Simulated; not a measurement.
The numbers below are computed, except where a source is named.
Ionisation of neutral neptunium, [Rn] 5f4 6d1 7s2, to Np+, [Rn] 5f4 6d1 7s1, under several functionals. Scalar-relativistic Kohn-Sham, spin-polarised, spherical densities, finite nucleus; open shells are filled with parallel spins first (spin-orbit coupling, left out, can overturn this in heavy ions); a radial shooting solver on a logarithmic mesh with Libxc functionals.

| functional | E(Np) (hartree) | Exc (hartree) | IE (eV) | -e(HOMO) (eV) | <r> HOMO (bohr) | IE error (eV) |
|---|---|---|---|---|---|---|
| exchange-only r2SCAN | -28745.9451 | -475.5003 | 4.742 | 2.042 | 3.149 | -1.524 |
| BLYP | -28749.6571 | -482.2540 | 6.232 | 2.417 | 3.168 | -0.033 |
| PBE | -28748.3937 | -481.0283 | 6.112 | 2.655 | 3.143 | -0.153 |
| revPBE | -28748.9213 | -481.5642 | 6.007 | 2.622 | 3.141 | -0.259 |
| LDA (Slater exchange, Perdew-Zunger correlation) | -28734.2003 | -466.9558 | 6.458 | 2.757 | 3.136 | +0.192 |
| PW91 | -28750.6892 | -483.3110 | 6.149 | 2.700 | 3.141 | -0.116 |
| HCTH/407 | -28763.2149 | -496.3807 | 6.647 | 2.816 | 3.101 | +0.381 |

NIST Atomic Spectra Database: 6.266 eV (measured). Closest: BLYP. The Delta-SCF values span 1.90 eV, the total energies 29.01 hartree. The highest occupied level is 6d. Open shells are spherical and high-spin; term and fine-structure splittings are not resolved. Spin-orbit splitting is averaged out at the scalar-relativistic level.

Cost: 14 timed runs behind this needed 0.23 to 0.39 s of wall time each (median 0.27 s), on one thread (processor not recorded).
